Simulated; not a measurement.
Es XXIII, configuration [Xe] 4f14 5d9 (the NIST ground configuration). All-electron calculation, non-relativistic Kohn-Sham, PBE, spin-polarised, spherical densities, point nucleus; open shells are filled with parallel spins first (spin-orbit coupling, left out, can overturn this in heavy ions); relativity is left out, which matters for an element this heavy. Program: a radial shooting solver on a logarithmic mesh with Libxc functionals.

Unscreened Slater integrals over Kohn-Sham orbitals (eV). They are taken over the spin-up orbitals. Empty in this configuration: 6s.

\begin{tabular}{lr}
integral & value \\ \hline
F0(5d,5d) & 35.061 \\
F2(5d,5d) & 18.718 \\
F4(5d,5d) & 12.939 \\
F0(5d,5p) & 35.931 \\
F2(5d,5p) & 19.253 \\
G1(5d,5p) & 24.442 \\
G3(5d,5p) & 15.644 \\
F0(5d,5s) & 36.327 \\
G2(5d,5s) & 19.091 \\
F0(5d,6s) & 25.257 \\
G2(5d,6s) & 2.9496 \\
F0(5p,5p) & 36.896 \\
F2(5p,5p) & 19.988 \\
F0(5p,5s) & 37.333 \\
G1(5p,5s) & 25.966 \\
F0(5p,6s) & 25.533 \\
G1(5p,6s) & 2.4166 \\
F0(5s,5s) & 37.793 \\
F0(5s,6s) & 25.657 \\
G0(5s,6s) & 1.7168 \\
F0(6s,6s) & 21.585 \\
\end{tabular}

Derived for the open shells (J is the average intra-shell exchange parameter used in DFT+U). 5d: Racah B = F2/49 - 5 F4/441 = 0.2353 eV, C = 35 F4/441 = 1.027 eV, C/B = 4.36, F4/F2 = 0.691, J = (F2 + F4)/14 = 2.261 eV.

Time and hardware: the run behind this took 0.31 s (wall time) on one thread (processor not recorded).
